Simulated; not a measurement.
Isolated molecules relaxed with PBE0-D4/def2-TZVP; ΔE leaves out vibrations. CCSD(T)/CBS is the MP2 limit (def2-TZVPP, def2-QZVPP) plus CCSD(T) − MP2 in def2-TZVPP, frozen cores. This one scheme is used for every species. Functionals use def2-TZVPP. B3LYP here is the variant with VWN-RPA as its local correlation; programs differ in this. One conformer a species, not always the lowest.

Consider the ligand exchange at the Al–O bond: `B[O][AlH][CH3]` + `[SiH3]S` → `[CH3][AlH][S][SiH3]` + `BO`.

```
             level  ΔE (kcal/mol)  difference from CCSD(T)/CBS
            PBE-D4            0.9                         -1.9
           PBE0-D4            1.0                         -1.8
          B3LYP-D4            4.4                          1.6
           ωB97X-V            3.4                          0.6
           ωB97M-V            3.2                          0.4
               PBE            2.2                         -0.6
             B3LYP            6.4                          3.6
     HF/def2-TZVPP            7.4                          4.6
    MP2/def2-TZVPP            2.5                         -0.3
SCS-MP2/def2-TZVPP            4.0                          1.2
   CCSD/def2-TZVPP            4.2                          1.4
     HF/def2-QZVPP            7.9                          5.1
    MP2/def2-QZVPP            2.4                         -0.4
SCS-MP2/def2-QZVPP            3.9                          1.1
     MP2/CBS(def2)            2.0                         -0.8
    CCSD/CBS(def2)            3.8                          1.0
       CCSD(T)/CBS            2.8                            0
```

Largest T1 diagnostic among the species: 0.014.

In def2-TZVPP, CCSD(T) changes the Hartree–Fock value by −4.2 kcal/mol (the triples alone add −1.0 kcal/mol) and MP2 changes it by −4.9 kcal/mol. The D4 term adds −2.0 kcal/mol with B3LYP and −1.1 kcal/mol with PBE0; it sums over pairs of atoms, weighted by their polarisabilities, and B3LYP, whose exchange is more repulsive, gets the larger term.

CCSD(T)/CBS has its own doubt, a few kJ/mol and more with outer-core shells, so smaller differences from it don't rank the levels.

Wall-clock times of runs on species here (5 to 11 atoms): PBE-D4/def2-TZVPP single point (4 runs), 0.75 to 3.2 s each on 2 to 4 threads; B3LYP-D4/def2-TZVPP single point (4 runs), 0.85 to 6.5 s each on 2 to 4 threads; wB97X-V/def2-TZVPP single point (4 runs), 2.3 to 10 s each on 2 to 4 threads; PBE0-D4/def2-TZVP relaxation (4 runs), 3.9 s to 1.7 min each on 2 to 4 threads; PBE0-D4/def2-TZVP vibrational analysis (3 runs), 13 s to 2.2 min each on 2 threads; CCSD(T)/def2-TZVPP single point (4 runs), 2.5 to 91 s each on 2 to 4 threads. They ran on Arm Neoverse V1 or Intel Xeon Platinum 8488C (where recorded). Some hosts were shared, so the times are rough. The program was a development build.
